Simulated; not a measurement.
A set of 12 reactions (substitution), with CCSD(T)/CBS values in kJ/mol:

```csv
reaction,ΔE
`C=C(C)CC(C)C` + `[NH2][Hf]([OH])([OH])[OH]` → `CC(C)[NH][Hf]([OH])([OH])[OH]` + `C=C(C)C`,18.8
`[NH2][SbH][CH2]S` + `[NH2][GeH3]` → `SC[NH][GeH3]` + `[NH2][SbH2]`,53.2
`CCC#CCCCC` + CH₃NH₂ → `CCCCNC` + `C#CCC`,40.8
`C=C(C)CC(C)C` + `N=CS` → `C=C(C)SC=N` + `CC(C)C`,-1.2
`CCCCCCN` + H₂S → `NCCS` + `CCCC`,2.8
`CBC[SiH2]S` + CH₃OH → `CBCOC` + `[SiH3]S`,100.7
`N=C(F)[S][GeH3]` + `C=N` → `C=NC(=N)F` + `[SH][GeH3]`,-15.9
`C=C(C)CC(C)C` + `CCCCC(=O)O` → `CCCCC(=O)OCC(C)C` + `C=CC`,41.3
`[F][GaH][CH2][GaH2]` + H–F → `F[CH2][GaH][F]` + `[GaH3]`,160.8
`C=C/N=C/S` + `OB(O)Cl` → `C=COB(O)Cl` + `N=CS`,35.9
`FCOC(F)CF` + `CCN` → `CCNCF` + `OC(F)CF`,-24.6
`CCCCCCN` + `[NH2][AlH2]` → `NC[NH][AlH2]` + `CCCCC`,23.4
```

Isolated molecules relaxed with PBE0-D4/def2-TZVP; ΔE leaves out vibrations. CCSD(T)/CBS adds triple-zeta CCSD(T) − MP2 to the extrapolated MP2 energy (def2 sets, frozen cores). This one scheme is used for every species. DFT in def2-TZVPP. B3LYP here is the variant with VWN-RPA as its local correlation; programs differ in this. def2 core potentials past Kr. For Ga, Ge, Hf, Sb outer-core shells are correlated without core-valence functions, which leaves a few kJ/mol of doubt a bond. Scalar relativity is left out up to krypton. One conformer a species, not always the lowest. Close contacts that the SMILES don't draw, and that count in the energies: Ga···F 2.19 Å in `[F][GaH][CH2][GaH2]`.

Give the mean, mean absolute and largest difference (level minus CCSD(T)/CBS, kJ/mol) for: PBE-D4, r2SCAN-D4, PBE0-D4, B3LYP-D4, ωB97X-V, ωB97M-V, B2PLYP, B3LYP, HF/def2-TZVPP, SCS-MP2/def2-TZVPP, HF/def2-QZVPP, MP2/def2-QZVPP, SCS-MP2/def2-QZVPP, HF/CBS(def2). (Best estimate.)

The calculation gave: 
```
             level   mean  mean absolute  largest
            PBE-D4   -4.7            6.6    -21.2
         r2SCAN-D4   -3.9            4.6    -14.9
           PBE0-D4   -3.3            4.6    -16.2
          B3LYP-D4   -6.2            6.4    -29.2
           ωB97X-V   -5.6            6.2    -27.4
           ωB97M-V   -3.4            3.9    -18.7
            B2PLYP   -5.4            6.0    -22.4
             B3LYP   -9.3           10.2    -40.6
     HF/def2-TZVPP  -11.3           14.1    -53.2
SCS-MP2/def2-TZVPP   -1.3            2.0     -6.5
     HF/def2-QZVPP  -11.4           14.3    -56.2
    MP2/def2-QZVPP    3.6            4.6     12.1
SCS-MP2/def2-QZVPP   -0.4            1.9     -6.1
      HF/CBS(def2)  -11.4           14.3    -56.6
```

The largest T1 diagnostic in the set is 0.015, for `[NH2][Hf]([OH])([OH])[OH]` (customary mark 0.02).

CCSD(T)/CBS is a level of theory with its own doubt, and the functionals carry their triple-zeta basis error, so these figures describe this set and don't rank the functionals.

Wall times of runs on species here (2 to 29 atoms): PBE-D4/def2-TZVPP single point (44 runs), 0.2 to 8.5 s each on 2 to 4 threads, plus one NVIDIA H100 GPU for 8 of the runs; r2SCAN-D4/def2-TZVPP single point (44 runs), 0.45 to 17 s each on 2 to 4 threads, plus one NVIDIA H100 GPU for 8 of the runs; B97M-V/def2-TZVPP single point (38 runs), 0.45 to 29 s each on 2 to 4 threads, plus one NVIDIA H100 GPU for 7 of the runs; MP2/def2-QZVPP single point (36 runs), 3.5 to 43 s each on 2 to 4 threads, plus one NVIDIA H100 GPU for 9 of the runs; PBE0-D4/def2-TZVP relaxation (44 runs), 0.6 s to 1.8 min each on 2 to 4 threads, plus one NVIDIA H100 GPU for 8 of the runs; PBE0-D4/def2-TZVP vibrational analysis (31 runs), 1.2 s to 4.5 min each on 2 to 4 threads. They ran on various AMD EPYC, Arm Neoverse and Intel Xeon processors (where recorded). Some hosts and some GPUs were shared with other jobs. The program was a development build.
